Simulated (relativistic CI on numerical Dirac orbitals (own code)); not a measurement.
Radial Dirac CI calculation of Bh IV.

Command:

```sh
python run_levels.py task.json out
```

Input:

```
atom Bh  Z=107  charge=3  electrons=104
nucleus A=270  rms_radius_fm=5.9733
hamiltonian dirac-coulomb  breit=on  qed=on  c_scale=1
orbitals kli  potential=per-configuration
slater_scale 1
correlation none
mixing on
grid step=0.0125 r_max=80.9
scf mixing=0.4 start=green max_iterations=98 tolerance=2e-08 node_fill=50
configurations
  [Rn] 5f14 6d4
  [Rn] 5f14 6d2 7s2
  [Rn] 5f14 6d3 7p
  [Rn] 5f14 6d2 7s 7p
  [Rn] 5f14 6d3 7d
end
```

Output:

```
SCF 1: [Rn] 5f14 6d4
 iter      energy (Ha)   residual   last orbital (Ha)
    1    -41680.790837   4.27e+00     -3.14509
    2    -41763.957097   1.66e+00     -1.51134
    3    -41764.281501   5.75e-01     -1.14979
    4    -41766.562202   3.03e-01     -1.13347
    5    -41765.435237   6.04e-02     -1.07985
    6    -41765.078743   3.96e-02     -1.06963
    7    -41765.217540   6.23e-03     -1.07498
    8    -41765.247965   2.15e-03     -1.07682
    9    -41765.242059   4.73e-04     -1.07633
   10    -41765.240324   1.84e-05     -1.07620
   11    -41765.240363   1.94e-06     -1.07622
   12    -41765.240356   1.47e-07     -1.07622
   13    -41765.240356   5.30e-09     -1.07622
SCF 2: [Rn] 5f14 6d2 7s2
 iter      energy (Ha)   residual   last orbital (Ha)
    1    -41683.504605   4.21e+00     -2.30621
    2    -41763.894292   1.67e+00     -1.45881
    3    -41764.249863   5.62e-01     -1.21573
    4    -41765.896759   3.56e-01     -1.24077
    5    -41764.591993   1.05e-01     -1.22796
    6    -41765.180131   1.93e-02     -1.24176
    7    -41765.181952   5.34e-03     -1.24673
    8    -41765.197134   1.17e-03     -1.24770
    9    -41765.204928   1.06e-03     -1.24819
   10    -41765.200947   9.51e-06     -1.24806
   11    -41765.200903   1.10e-05     -1.24806
   12    -41765.200947   2.04e-07     -1.24806
   13    -41765.200948   5.90e-08     -1.24806
   14    -41765.200948   1.33e-08     -1.24806
SCF 3: [Rn] 5f14 6d3 7p
 iter      energy (Ha)   residual   last orbital (Ha)
    1    -41682.227504   4.24e+00     -1.44275
      ... 25 steps not shown
SCF 5: [Rn] 5f14 6d3 7d
 iter      energy (Ha)   residual   last orbital (Ha)
    1    -41682.396144   4.23e+00     -0.86524
    2    -41763.272845   1.66e+00     -0.62036
    3    -41763.626282   5.69e-01     -0.54780
    4    -41765.810644   2.89e-01     -0.52865
    5    -41764.707680   5.58e-02     -0.51832
    6    -41764.396775   3.55e-02     -0.51079
    7    -41764.497234   1.11e-02     -0.51091
    8    -41764.549769   2.74e-03     -0.51064
    9    -41764.542125   5.90e-04     -0.51049
   10    -41764.539593   1.29e-04     -0.51045
   11    -41764.539976   8.81e-06     -0.51046
   12    -41764.540004   9.24e-07     -0.51046
   13    -41764.540007   5.63e-08     -0.51046
   14    -41764.540007   9.99e-09     -0.51046
orbital energies (Ha): 5d5/2 -7.6758  5f5/2 -2.0907  5f7/2 -1.9580  6s -4.3701  6p1/2 -3.2515  6p3/2 -2.2803  6d3/2 -1.1367  6d5/2 -1.0762
configuration averages (Ha): Dirac-Coulomb, Breit, QED
  6d4                         -41765.240356   65.752082   47.639981
  6d2 7s2                     -41765.200948   65.754160   47.643612
  6d3 7p                      -41764.882639   65.752911   47.640358
  6d2 7s 7p                   -41764.859011   65.753985   47.642269
  6d3 7d                      -41764.540007   65.751968   47.640144
levels: no., configuration, term, J, E (cm-1), weight
   1 6d4                    3P   0                0.0  0.44
   2 6d4                    5D   1            10572.6  0.65
   3 6d4                    5D   2            17223.2  0.69
   4 6d4                    3F   4            20456.0  0.28
   5 6d4                    5D   3            20785.0  0.53
   6 6d4                    5D   0            28935.8  0.48
   7 6d4                    3H   4            31143.8  0.38
   8 6d4                    3F   2            33432.0  0.45
   9 6d4                    3G   3            33640.3  0.48
  10 6d4                    3H   5            36721.6  0.65
  11 6d4                    3P   1            37642.3  0.53
  12 6d4                    3H   6            39212.3  0.53
  13 6d4                    3G   4            42252.1  0.58
  14 6d4                    3D   2            42881.8  0.34
lowest total energy -41652.174552 Ha
end: converged
```

Against the reference input this run has: node fill of the KLI weights 50. The reference run ends at -41653.939730 Ha with Breit and QED terms. The iteration limit was 98 against 150. This setting is bad on purpose; its numbers may not be properties of the ion.

With so few configurations and no correlation, terms lie too far apart (by 10 to 50 % or more near neutrality), their order can be wrong, and levels of other configurations are missing.
